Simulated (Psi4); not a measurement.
Mn, charge +1, triplet (typed; the unrestricted solution is spin-contaminated) (a state made from the parent by changing its charge; the spin is typed, not shown lowest).

Input for Psi4:
```
memory 2 GB

molecule {
1 3
Mn    0.00000000    0.00000000    0.00000000
}

set {
  basis 6-31g**
  reference uks
}

energy('pbe0')
print_variables()
```

What number of basis functions does PBE0/6-31G** (Psi4) give?

39

Estimate the total energy that PBE0/6-31G** returns for this input.

-1150.2130 Eh

Predict the <S^2> from PBE0/6-31G**.

2.963

These values belong to the state on which the SCF converged, which isn't shown to be the lowest.
